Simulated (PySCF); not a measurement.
This PySCF input asks for the NMR shieldings of `O=[CH][GeH3]`, CH4GeO; the geometry comes from GFN2-xTB.

```python
import basis_set_exchange as bse
import numpy as np
from pyscf import gto, dft
from pyscf.prop import nmr

atoms = """
O     1.872542   -0.095289    0.998123
C     1.196827   -0.000822    0.014522
Ge   -0.795374   -0.001207    0.013344
H     1.677238    0.096450   -0.982777
H    -1.297943    1.258721   -0.615450
H    -1.353446   -0.132762    1.387384
H    -1.296510   -1.120187   -0.842223
"""
names = dict.fromkeys(["O", "C", "Ge", "H"], "pcSseg-1")
basis = {el: gto.basis.parse(bse.get_basis(n, elements=[el], fmt="nwchem")) for el, n in names.items()}
mol = gto.M(atom=atoms, basis=basis, charge=0, verbose=0)
mf = dft.RKS(mol, xc="PBE0")
mf.grids.level = 2
mf.grids.alignment = dft.numint.BLKSIZE   # the property module wants whole blocks of grid points
mf.conv_tol = 1e-9
mf.kernel()

calc = nmr.RKS(mf)   # GIAO
C = mf.mo_coeff
Co = C[:, mf.mo_occ > 0]
resp = mf.gen_response(singlet=True, hermi=2)
def vind(x):   # induced exchange potential for any number of trial vectors
    d = np.einsum("pi,xij,qj->xpq", C, 2 * x.reshape(-1, C.shape[1], Co.shape[1]), Co, optimize=True)
    return np.einsum("xpq,pi,qj->xij", resp(d - d.transpose(0, 2, 1)), C, Co, optimize=True).ravel()
mo1, _ = nmr.rhf.solve_mo1(calc, with_cphf=vind)
sigma = calc.kernel(mo1)
for i, s in enumerate(sigma):   # ppm
    print("%2d %-2s %9.2f" % (i, mol.atom_pure_symbol(i), np.trace(s) / 3))
```

Q: Give the expected output.

A: 
```
 0 O    -593.40
 1 C     -47.86
 2 Ge   1607.01
 3 H      19.38
 4 H      27.73
 5 H      28.22
 6 H      27.73
```

These numbers come from an equivalent density-fitted implementation of the same equations, which agrees with the script to about 0.01 ppm for H and up to a few tenths of a ppm for heavy atoms, so last digits may differ.

Relativistic effects, spin–orbit coupling among them, are left out; they matter for Ge and for the light atoms bonded to it.

Size and cost of the density-fitted run: 95 basis functions, 14 s wall time on 1 thread of an Arm Neoverse N1, shared host; peak memory 0.42 GiB.
